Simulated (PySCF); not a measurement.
One of the candidates below gave these computed data.

All candidates are C5H7FOS.

| technique | computed result |
| --- | --- |
| UV, first state | lowest singlet excitation: 4.89 eV (254 nm, f = 0.002) [TDDFT PBE0/def2-SVPD] |
| NMR, other nuclei | isotropic shieldings of nuclei other than C and H, by class: 277 (1 O), 272 (1 F), 195 (1 S) ppm [GIAO PBE0/pcSseg-1] |
| Polarisability | 80.1 au [PBE0/def2-SVPD] |
| Triplet | lowest triplet excitation (Tamm–Dancoff): 4.08 eV [TDA PBE0/def2-SVPD] |
| UV, strongest line | among the 6 lowest singlet transitions: S4 at 6.45 eV (192 nm, f = 0.146) [TDDFT PBE0/def2-SVPD] |
| Dipole | 4.65 D [PBE0/def2-SVPD] |
| 13C NMR | chemical shifts (computed TMS as zero) by class: 180.0 (1 C), 115.3 (1 C), 54.5 (1 C), 28.0 (1 C), 12.8 (1 C) ppm [GIAO PBE0/pcSseg-1] |
| 1H NMR | chemical shifts (computed TMS as zero) by class: 5.98 (1 H), 2.99 (1 H), 2.89 (1 H), 2.45 (1 H), 2.30 (1 H), 2.13 (1 H), 1.70 (1 H) ppm [GIAO PBE0/pcSseg-1] |
| Rotational structure | rotational constants A, B, C: 2.205, 1.941, 1.222 GHz [GFN2-xTB] |

Electronic properties: PySCF, gas phase, density fitting. Levels stand in brackets. Geometry: GFN2-xTB, one conformer, isolated molecule. NMR values are class means; diastereotopic atoms form classes of their own.

Problem. Which candidate is it?
A. `O=[S@]1C=C(CF)CC1`
B. `CC1=CC[C@@H](F)[S@@]1=O`
C. `C=CCOC(=S)CF`
D. `O=[S@@]1CCCC=C1F`
E. `CCC(=O)[C@@H]1S[C@H]1F`

Solution. D. It is `O=[S@@]1CCCC=C1F`. Numbering: `[O:1]=[S@@:2]1[CH2:3][CH2:4][CH2:5][CH:6]=[C:7]1[F:8]`. 5 carbons fall into 5 classes; from least to most shielded: vinylic C–F carbon [C7] (180.0 ppm), alkene CH carbon [C6] (115.3 ppm), ring sp3 carbon bound to sulfur [C3] (54.5 ppm), allylic carbon [C5] (28.0 ppm), ring CH2 carbon [C4] (12.8 ppm). Hydrogen classes from least to most shielded: 1 H on an alkene CH carbon, C6 (5.98 ppm), 1 H on a ring CH2 carbon, C4 (2.99 ppm), 1 H on an sp3 carbon bound to sulfur, C3 (2.89 ppm), 1 H on an allylic carbon, C5 (2.45 ppm), 1 H on an allylic carbon, C5 (2.30 ppm), 1 H on an sp3 carbon bound to sulfur, C3 (2.13 ppm), 1 H on a ring CH2 carbon, C4 (1.70 ppm). The other shieldings belong to: 277 ppm, sulfinyl oxygen [O1]; 272 ppm, vinyl fluorine [F8]; 195 ppm, sulfinyl sulfur [S2]. S1 is mainly HOMO→LUMO (weight 0.97); the largest Löwdin shares of the orbital it empties are 0.50 on the sulfinyl oxygen, 0.27 on the sulfinyl sulfur, 0.07 on the vinylic C–F carbon and 0.07 on the sp3 carbon bound to sulfur, of the orbital it fills 0.26 on the alkene CH carbon, 0.26 on the vinylic C–F carbon, 0.19 on the sulfinyl sulfur and 0.07 on the sulfinyl oxygen. The optimised geometry has point group C1 and is an asymmetric top.

The others, at the same levels:
- `CCC(=O)[C@@H]1S[C@H]1F` fails: its computed 13C shifts are 212.0 (1 C), 89.7 (1 C), 41.1 (1 C), 38.0 (1 C), 9.5 (1 C) ppm, 1H shifts are 6.50 (1 H), 3.46 (1 H), 2.85 (1 H), 2.68 (1 H), 1.14 (3 H) ppm and lowest singlet excitation is 3.93 eV (315 nm, f = 0.002) (against 4.89 eV).
- `CC1=CC[C@@H](F)[S@@]1=O` fails: its computed lowest singlet excitation is 4.69 eV (265 nm, f = 0.002) (against 4.89 eV), rotational constant A is 2.415 GHz (against 2.205 GHz) and dipole moment is 3.56 D (against 4.65 D).
- `O=[S@]1C=C(CF)CC1` fails: its computed 13C shifts are 160.1 (1 C), 141.2 (1 C), 85.6 (1 C), 57.6 (1 C), 35.2 (1 C) ppm, 1H shifts are 7.06 (1 H), 5.58 (1 H), 5.40 (1 H), 3.57 (1 H), 2.79 (1 H), 2.34 (1 H), 2.32 (1 H) ppm and rotational constant A is 3.555 GHz (against 2.205 GHz).
- `C=CCOC(=S)CF` fails: its computed 13C shifts are 225.9 (1 C), 141.6 (1 C), 125.7 (1 C), 89.4 (1 C), 78.1 (1 C) ppm, 1H shifts are 6.62 (1 H), 5.75 (1 H), 5.68 (1 H), 5.66 (2 H), 5.11 (2 H) ppm and rotational constant A is 2.351 GHz (against 2.205 GHz).

Each candidate is one conformer, not necessarily the lowest. Dipoles, sizes and rotational constants follow the conformer. The torsions of the flexible species, by atom-mapped SMILES:
- `[CH3:1][CH2:2][C:3](=[O:4])[C@@H:5]1[S:6][C@H:7]1[F:8]`: C1–C2–C3–O4 -2°, C2–C3–C5–S6 -113°
- `[O:1]=[S@:2]1[CH:3]=[C:4]([CH2:5][F:6])[CH2:7][CH2:8]1`: C3–C4–C5–F6 -2°
- `[CH2:1]=[CH:2][CH2:3][O:4][C:5](=[S:6])[CH2:7][F:8]`: C1–C2–C3–O4 134°, C2–C3–O4–C5 179°, C3–O4–C5–S6 0°, O4–C5–C7–F8 7°

The conformers of `O=[S@@]1CCCC=C1F` aren't listed.

Run times: 8 timed runs behind this (inputs of 15 atoms) needed 24 to 81 s of wall time each (median 44 s), on one thread of Arm Neoverse V1 or Intel Xeon at 2.7 GHz (where recorded). Among them: PBE0/pcSseg-1 NMR shielding (4 runs), 24 to 45 s each; TDDFT PBE0/def2-SVPD (3 runs), 40 to 81 s each. This isn't a like-for-like benchmark. Some hosts were shared, so the times are rough.
